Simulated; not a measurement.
Other settings, tried on trans-[Cr(NCS)2(acac)2]- (C₁₂H₁₄CrN₂O₄S₂⁻).

```yaml
crystal:
  periodic: [false, false, false]
  atoms:
    - {symbol: C, position_ang: [-0.006533, -0.013162, 3.164241]}
    - {symbol: C, position_ang: [-0.004663, 0.005923, -3.157319]}
    - {symbol: C, position_ang: [2.763081, 0.943549, 0.001466]}
    - {symbol: C, position_ang: [4.237215, 0.590916, 0.006512]}
    - {symbol: C, position_ang: [2.369954, 2.301692, -0.002904]}
    - {symbol: C, position_ang: [1.023787, 2.734085, -0.004280]}
    - {symbol: C, position_ang: [0.714011, 4.217787, -0.012071]}
    - {symbol: C, position_ang: [-2.760552, -0.941949, 0.002643]}
    - {symbol: C, position_ang: [-4.234638, -0.589217, 0.002708]}
    - {symbol: C, position_ang: [-2.367432, -2.300082, 0.000443]}
    - {symbol: C, position_ang: [-1.021301, -2.732516, 0.001820]}
    - {symbol: C, position_ang: [-0.711549, -4.216217, -0.002732]}
    - {symbol: Cr, position_ang: [0.001213, 0.000722, 0.003567]}
    - {symbol: N, position_ang: [0.001937, 0.002044, 1.967979]}
    - {symbol: N, position_ang: [-0.000910, -0.001472, -1.960960]}
    - {symbol: O, position_ang: [1.973765, -0.057503, 0.002699]}
    - {symbol: O, position_ang: [0.000291, 1.974111, -0.000211]}
    - {symbol: O, position_ang: [-1.971201, 0.059088, 0.004977]}
    - {symbol: O, position_ang: [0.002233, -1.972560, 0.005454]}
    - {symbol: S, position_ang: [-0.016772, -0.031302, 4.787215]}
    - {symbol: S, position_ang: [-0.009592, 0.014479, -4.780402]}
    - {symbol: H, position_ang: [4.892483, 1.481771, -0.011775]}
    - {symbol: H, position_ang: [4.462716, -0.012896, 0.909513]}
    - {symbol: H, position_ang: [4.460524, -0.049804, -0.870961]}
    - {symbol: H, position_ang: [3.157825, 3.066970, -0.005355]}
    - {symbol: H, position_ang: [1.623596, 4.847001, -0.003230]}
    - {symbol: H, position_ang: [0.087229, 4.462697, 0.869736]}
    - {symbol: H, position_ang: [0.109610, 4.457498, -0.910966]}
    - {symbol: H, position_ang: [-4.889940, -1.480213, -0.002140]}
    - {symbol: H, position_ang: [-4.459975, 0.028882, 0.895910]}
    - {symbol: H, position_ang: [-4.457986, 0.037475, -0.884945]}
    - {symbol: H, position_ang: [-3.155308, -3.065348, -0.001854]}
    - {symbol: H, position_ang: [-1.621090, -4.845368, 0.012472]}
    - {symbol: H, position_ang: [-0.080371, -4.458222, 0.876686]}
    - {symbol: H, position_ang: [-0.111696, -4.458879, -0.903925]}
basis:
  gaussian: {orbitals: 6-31G, nuclear_model: gaussian}
total_charge: -1
magnetization: {spin_polarized: true, initial_magnetization: 3}
hamiltonian: {xc: {name: B2GP-PLYP}}
output: {forces: true}
```

```sh
$ dft run in.yaml --threads 4 --pin off --events-out ev --progress --plain --max-ram 41984MiB --backend cuda --devices 0, --max-vram 37GiB
```

Shortened log:

```
Functional definition: B2GP-PLYP
3090 factors; integrals over basis functions are off by at most 2.3e-4 eV
mean field evaluation 1: about -73822.7402 eV, gradient 6.4e1 eV
mean field evaluation 2: about -73822.7634 eV, gradient 6.4e1 eV
mean field evaluation 4: about -73838.2698 eV, gradient 2.9e1 eV
mean field evaluation 8: about -73842.4129 eV, gradient 7.4e-1 eV
mean field evaluation 16: about -73842.4173 eV, gradient 1.1e-2 eV
mean field evaluation 32: about -73842.4173 eV, gradient 2.3e-5 eV
mean field evaluation 64: about -73823.6080 eV, gradient 1.5e1 eV
mean field -73842.41728924 eV, -2713.6587831915 hartree, gradient 8.1e-6 eV, S^2 3.770087; 1 other end points of the search recorded, 0 dependent functions left out
33 core orbitals not correlated: weight in the atoms' cores, before any rotation towards them, 1.000 or more for the frozen orbitals, at most 0.000 for the correlated occupied ones
reference -73842.41751569 eV, -2713.6587915133 hartree; 63, 60 occupied and 149, 152 virtual orbitals, 3090 factors
second order -69.02044964 eV of doubles, -0.00000000 eV of singles
Total energy: -73867.26487756 eV, -2714.5719152198 hartree
Atom 0 at    -0.006533    -0.013162     3.164241 Å, force     0.018667     0.034205    -2.396968 eV/Å
Atom 1 at    -0.004663     0.005923    -3.157319 Å, force     0.008132    -0.017042     2.396780 eV/Å
Atom 2 at     2.763081     0.943549     0.001466 Å, force     1.197415     1.458511    -0.008347 eV/Å
Atom 3 at     4.237215     0.590916     0.006512 Å, force     0.416375    -0.218608     0.009211 eV/Å
Atom 4 at     2.369954     2.301692    -0.002904 Å, force     0.208371     0.202422    -0.000512 eV/Å
Atom 5 at     1.023787     2.734085    -0.004280 Å, force     1.492865     1.153930    -0.000814 eV/Å
Atom 6 at     0.714011     4.217787    -0.012071 Å, force    -0.206545     0.422735    -0.007488 eV/Å
Atom 7 at    -2.760552    -0.941949     0.002643 Å, force    -1.198187    -1.458580    -0.004551 eV/Å
Atom 8 at    -4.234638    -0.589217     0.002708 Å, force    -0.416418     0.218703     0.001283 eV/Å
Atom 9 at    -2.367432    -2.300082     0.000443 Å, force    -0.208577    -0.202605    -0.000226 eV/Å
Atom 10 at    -1.021301    -2.732516     0.001820 Å, force    -1.492687    -1.154570     0.000087 eV/Å
Atom 11 at    -0.711549    -4.216217    -0.002732 Å, force     0.206286    -0.422823    -0.008610 eV/Å
Atom 12 at     0.001213     0.000722     0.003567 Å, force     0.002559     0.001773     0.001277 eV/Å
Atom 13 at     0.001937     0.002044     1.967979 Å, force    -0.004924    -0.009707     0.753322 eV/Å
Atom 14 at    -0.000910    -0.001472    -1.960960 Å, force    -0.001510     0.005646    -0.753250 eV/Å
Atom 15 at     1.973765    -0.057503     0.002699 Å, force    -0.858523    -0.945863     0.003621 eV/Å
Atom 16 at     0.000291     1.974111    -0.000211 Å, force    -0.970580    -0.830368     0.003347 eV/Å
Atom 17 at    -1.971201     0.059088     0.004977 Å, force     0.858251     0.946124     0.002876 eV/Å
Atom 18 at     0.002233    -1.972560     0.005454 Å, force     0.970751     0.830128     0.001687 eV/Å
Atom 19 at    -0.016772    -0.031302     4.787215 Å, force    -0.014640    -0.026244     2.305817 eV/Å
Atom 20 at    -0.009592     0.014479    -4.780402 Å, force    -0.006900     0.012475    -2.305809 eV/Å
Atom 21 at     4.892483     1.481771    -0.011775 Å, force    -0.328789    -0.386700     0.006936 eV/Å
Atom 22 at     4.462716    -0.012896     0.909513 Å, force    -0.098807     0.306951    -0.389267 eV/Å
Atom 23 at     4.460524    -0.049804    -0.870961 Å, force    -0.099413     0.326011     0.375492 eV/Å
Atom 24 at     3.157825     3.066970    -0.005355 Å, force    -0.428128    -0.415651     0.001263 eV/Å
Atom 25 at     1.623596     4.847001    -0.003230 Å, force    -0.396102    -0.317500    -0.002900 eV/Å
Atom 26 at     0.087229     4.462697     0.869736 Å, force     0.319421    -0.110018    -0.377860 eV/Å
Atom 27 at     0.109610     4.457498    -0.910966 Å, force     0.307640    -0.106375     0.386966 eV/Å
Atom 28 at    -4.889940    -1.480213    -0.002140 Å, force     0.328722     0.386741     0.002009 eV/Å
Atom 29 at    -4.459975     0.028882     0.895910 Å, force     0.099329    -0.314451    -0.383902 eV/Å
Atom 30 at    -4.457986     0.037475    -0.884945 Å, force     0.098591    -0.318651     0.381032 eV/Å
Atom 31 at    -3.155308    -3.065348    -0.001854 Å, force     0.428138     0.415695     0.001294 eV/Å
Atom 32 at    -1.621090    -4.845368     0.012472 Å, force     0.396131     0.317408    -0.005612 eV/Å
Atom 33 at    -0.080371    -4.458222     0.876686 Å, force    -0.321842     0.108787    -0.376480 eV/Å
Atom 34 at    -0.111696    -4.458879    -0.903925 Å, force    -0.305073     0.107508     0.388296 eV/Å
Dipole moment:     0.006423     0.004064    -0.004892 e Å
```

Run time 46 s (4 threads of AMD EPYC 7R13 on a shared host and a share (37 GiB) of an NVIDIA H100 80GB HBM3), peak host memory 3.2 GiB.

The 6-31G sets use Cartesian d functions. Correlated methods freeze 33 core orbitals; core or outer-core shells of Cr are correlated, in sets that lack core-valence functions. The highest occupied level of an anion often lies above zero with these methods, and sets without diffuse functions describe the outer electron poorly.

The dipole of an ion depends on the origin.
